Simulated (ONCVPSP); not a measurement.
**Fr: excitation energies, all-electron against ONCV**

* Element: francium
* Generator: ONCVPSP 4.0.1
* Type: optimised norm-conserving Vanderbilt (ONCV)
* Functional: LDA (Perdew-Zunger)
* Relativity: scalar-relativistic
* Frozen core: [Xe] 4f14 5d10
* Valence charge: 9
* Reference configuration: 6s2 6p6 (charge +1)
* Partial waves: 6s: rc 3.05 bohr, ncon 4, nbas 8, qcut 3.4 1/bohr, 2 projectors, debl 0.6 Ha; 6p: rc 2.55 bohr, ncon 3, nbas 7, qcut 3.5 1/bohr, 2 projectors, debl 1 Ha; d scattering state at 0.03 Ha: rc 2.55 bohr, ncon 4, nbas 8, qcut 3.8 1/bohr, 2 projectors, debl 1.5 Ha
* Local potential: polynomial inside 1.75 bohr (lpopt 5, dvloc0 1 Ha)
* Core correction: Teter function, fcfact 2, rcfact 1.45

In the s channel the program set the typed energies aside and used -1.251, 0.050 Ha. In the d channel the program set the typed energies aside and used 0.050, 1.550 Ha.

Energies are relative to the spin-unpolarised reference configuration 6s2 6p6; without spin polarisation the order of configurations can differ from experiment.

```tsv
valence configuration	charge	ΔE all-electron (eV)	error AE − PS (meV)
6s2 6p6 7s1	0	-4.193	+1.5
6s2 6p6 7s0.5	+0.5	-2.566	+1.0
6s2 6p6 6d1	0	-2.201	-0.9
```

(1) What are ΔE and the potential's error for 6s2 6p6 7p1?

Note: no bound ghost flagged; GHOST(+) flagged for s at 17.1 eV, p at 75.8 eV.

Results:

(1) ΔE = -2.462 eV all-electron; the error (AE − PS) is +0.4 meV.

Run time: the ONCVPSP run behind this took 5.4 s of wall time on one thread (processor not recorded). The command was `oncvpsp.x < Fr.dat > Fr.out`.
